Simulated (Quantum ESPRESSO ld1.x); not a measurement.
Results of a calculation; reference values are marked as such.
Task: Coulomb parameter of the 4d shell of neutral technetium in the model configuration [Kr] 4d3.5 5s2 5p1.5, as a second difference U = [E(n + 0.5) + E(n - 0.5) - 2 E(n)] / (0.5)^2 with all orbitals relaxed. "Bare": the charge of the atom changes with n. "Screened": the 5p shell takes up the change at fixed total charge, which measures U(4d,4d) + U(5p,5p) - 2 U(4d,5p). Code: ld1.x of Quantum ESPRESSO 7.5. Model: Dirac Kohn-Sham, LDA (Slater exchange, Perdew-Zunger correlation), spin-unpolarised, spherical densities, point nucleus; open shells are shared between the two j in proportion to 2j + 1. Estimate both.

Result: U(bare) = 9.736 eV, U(screened by 5p) = 2.889 eV, against the Slater integral F0(4d,4d) = 15.630 eV with frozen orbitals. The step up makes a negative ion, whose loosely bound charge lowers the bare value.

Time and hardware: 5 timed runs behind this needed 1.7 to 1.9 s of wall time each (median 1.8 s), on one thread (processor not recorded).
